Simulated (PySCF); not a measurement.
# SbBr3: computed shieldings and shifts

SbBr3, Br3Sb, point group C3v.

Cartesian coordinates in Å; atom numbers follow the order of the lines, from 1:
```xyz
4

Sb    0.086   -0.029    0.906
Br    2.192    0.028   -0.478
Br   -1.122    1.859   -0.229
Br   -1.072   -1.948   -0.229
```

GIAO calculations in PySCF on the PBE0-D3(BJ)/def2-SVP structure: isolated species, scalar relativity only through the core potential, equivalent atoms averaged; basis pcSseg-1 (def2-TZVP on Sb).

Problem. Give the isotropic shieldings (ppm) with B3LYP, PBE0.

Solution. 
```tsv
atoms	environment	B3LYP	PBE0
Br2/Br3/Br4	bromine bonded to Sb	1924	2011
HOMO–LUMO gap (eV)	–	5.51	5.93
```

Problem. And the chemical shifts, against references computed in the same way?

Solution. 
| atoms | nucleus, reference | B3LYP | PBE0 |
| --- | --- | --- | --- |
| Br2/Br3/Br4 | 79Br, HBr | 621 | 573 |

Problem. Which part of the shielding of Br2/Br3/Br4 depends on the functional?

Solution. Diamagnetic: B3LYP 3123, PBE0 3122 ppm; paramagnetic: B3LYP -1198, PBE0 -1110 ppm. The diamagnetic part, set mainly by inner electrons, hardly moves; the paramagnetic part goes with low-lying magnetically allowed excitations and carries the spread.

Sb is described by an effective core potential, so it has no shielding of its own here; spin–orbit effects on the atoms bonded to it, which can be large, are absent, and the values of these neighbours are rough. Relativistic effects, spin–orbit coupling among them, are left out; they matter for Br and for the light atoms bonded to it.

Wall-clock times with 4 atoms in the input: B3LYP/pcSseg-1 Sb:def2-TZVP NMR shielding, 16 s; PBE0/pcSseg-1 Sb:def2-TZVP NMR shielding, 21 s. They ran on one thread of Arm Neoverse V2. Each time covers all that its run computed. The hosts were shared, so the times are rough.
